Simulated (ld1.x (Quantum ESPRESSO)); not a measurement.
**Building the PAW potential for Ga (LDA (PZ), scalar-relativistic).**

| Property | Result |
| --- | --- |
| Element | Ga |
| Generator | ld1.x (Quantum ESPRESSO) 7.5 |
| Type | PAW |
| Functional | LDA (PZ) |
| Relativity | scalar-relativistic |
| Frozen core | [Ar] 3d10 |
| Valence charge | 3 |
| Reference configuration | 4s2 4p1 |
| Partial waves | 4s (bound): rcut 1.55, rcutus 1.85 bohr; 4s channel at -0.25 Ry: rcut 1.55, rcutus 1.85 bohr; 4p (bound): rcut 2.40, rcutus 2.70 bohr; 4p channel at 0.25 Ry: rcut 2.40, rcutus 2.70 bohr; 4d channel at 0.2 Ry: rcut 2.05, rcutus 2.65 bohr; 4d channel at 1.35 Ry: rcut 2.05, rcutus 2.65 bohr |
| Local potential | all-electron potential smoothed inside 2.20 bohr (lloc = -1) |
| Core correction | Bessel-smoothed model core inside 1.90 bohr |
| Augmentation charge | BESSEL, radius 1.45 bohr |

All-electron outer shells of the reference configuration (LDA (PZ), scalar-relativistic, ld1.x):

| shell | level (eV) | outermost node (bohr) | outermost maximum (bohr) |
| --- | --- | --- | --- |
| 3p | -98.65 | 0.24 | 0.56 |
| 3d | -19.40 | – | 0.53 |
| 4s | -9.17 | 0.81 | 1.87 |
| 4p | -2.74 | 0.87 | 2.53 |

**Question.** Is a potential produced?

**Answer.** No. ld1.x (Quantum ESPRESSO) 7.5 stopped with "new_paw_hamiltonian: negative rho": the spherical valence density built from the smooth waves and the augmentation charge turned negative at some radius.

Time and hardware: the run behind this lasted 0.14 s of wall time on one thread (processor not recorded).
